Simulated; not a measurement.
All-electron atom: the rutherfordium ion Rf12+ in [Rn] 5f6 (the NIST ground configuration). All-electron calculation, non-relativistic Kohn-Sham, LDA (Slater exchange, Perdew-Wang correlation), spin-unpolarised, spherical densities, point nucleus; relativity is left out, which matters for an element this heavy. Program: a radial shooting solver on a logarithmic mesh with Libxc functionals.

Radial electron density D(r) = 4 pi r^2 rho(r):

r (bohr),D(r) (e/bohr)
0.001999,26.99
0.002309,33.76
0.002666,41.82
0.003079,51.20
0.003556,61.88
0.004074,72.99
0.004705,85.51
0.005434,98.26
0.006275,110.5
0.007247,121.2
0.00837,129.4
0.009589,134.3
0.01107,135.8
0.01279,134.2
0.01477,130.6
0.01706,127.5
0.01954,127.6
0.02257,133.4
0.02607,145.9
0.0301,163.5
0.03477,181.8
0.04015,194.9
0.046,198.1
0.05312,191.4
0.06135,180.1
0.07085,173.3
0.08183,177.5
0.0945,189.8
0.1083,197.9
0.125,191.2
0.1444,168.8
0.1668,145.8
0.1926,139.1
0.2207,147.8
0.2548,154.3
0.2943,139.0
0.3399,104.1
0.3925,70.99
0.4533,56.52
0.5194,56.70
0.5998,56.55
0.6927,47.62
0.8,34.14
0.9239,23.57
1.067,17.57
1.222,13.51
1.412,8.938
1.63,4.631
1.883,1.771
2.175,0.4789
2.511,0.08782
2.877,0.01186
3.323,0.0008844

D(r) has 5 maxima, at r = 0.0110, 0.0449, 0.111, 0.251, 0.563 bohr, and minima at 0.0182, 0.0726, 0.188, 0.479 bohr, inside which lie 1.88, 11.42, 31.33, 62.36 electrons.

Timing: the calculation behind this needed 0.18 s (wall time) on one thread (processor not recorded).
